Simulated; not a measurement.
Reactions of C3H9AlSi, SMILES `C=[CH][Al]([CH3])[SiH3]`.

Computed with an electronic-structure code on PBE0-D4/def2-TZVP structures; ΔE is electronic, products minus reactants. CCSD(T)/CBS is the MP2 limit (def2-TZVPP, def2-QZVPP) plus CCSD(T) − MP2 in def2-TZVPP, frozen cores. This one scheme is used for every species. Functionals use def2-TZVPP. B3LYP here is the variant with VWN-RPA as its local correlation; programs differ in this. Each species was taken in one conformer, which may not be the lowest.

```csv
reaction,B2PLYP (kJ/mol),MP2/CBS(def2) (kJ/mol),B3LYP-D4 (kJ/mol),ωB97M-V (kJ/mol),CCSD(T)/CBS(def2) (kJ/mol)
`C=[CH][Al]([CH3])[SiH3]` + `NBS` → `[SiH3]NBS` + `C=[CH][AlH][CH3]`,-37,-43,-33,-38,-35
`C=[CH][Al]([CH3])[SiH3]` + CH₃NH₂ → `C[NH][Al]([CH3])[SiH3]` + ethylene,-94,-93,-94,-91,-92
`C=[CH][Al]([CH3])[SiH3]` + `CC#CS` → `CC#CS[SiH3]` + `C=[CH][AlH][CH3]`,-52,-64,-50,-55,-51
`C=[CH][Al]([CH3])[SiH3]` + `O[SiH](Cl)Cl` → `C=C[Si](O)(Cl)Cl` + `[CH3][AlH][SiH3]`,2,0,-2,-1,0
`C=[CH][Al]([CH3])[SiH3]` → `C=[CH][AlH][CH3]` + `[SiH2]`,238,257,240,234,245
`C=[CH][Al]([CH3])[SiH3]` + `S[SiH2]S` → `[SiH3]S[SiH2]S` + `C=[CH][AlH][CH3]`,-53,-68,-54,-60,-55
`C=[CH][Al]([CH3])[SiH3]` + `[OH][AlH2]` → `C=C[O][AlH2]` + `[CH3][AlH][SiH3]`,68,84,65,70,78
`C=[CH][Al]([CH3])[SiH3]` + H₂ → `C=[CH][AlH][CH3]` + SiH₄,-20,-12,-14,-19,-11
`C=[CH][Al]([CH3])[SiH3]` + H–F → `C=[CH][Al]([F])[SiH3]` + CH₄,-208,-198,-204,-199,-197
`C=[CH][Al]([CH3])[SiH3]` + silanol → `[CH3][Al]([SiH3])[O][SiH3]` + ethylene,-164,-160,-163,-158,-160
```

Largest T1 diagnostic: 0.014, for `[SiH2]`.

Wall-clock times of runs on species here (2 to 15 atoms): PBE0-D4/def2-TZVPP single point (24 runs), 0.05 to 12 s each on 2 to 4 threads, plus one NVIDIA H100 GPU for one of the runs; PBE0-D4/def2-TZVP vibrational analysis (18 runs), 0.15 s to 2.9 min each on 2 to 4 threads, plus one NVIDIA H100 GPU for one of the runs. They ran on various AMD EPYC, Arm Neoverse and Intel Xeon processors (where recorded). Some hosts and some GPUs were shared with other jobs. The program was a development build.
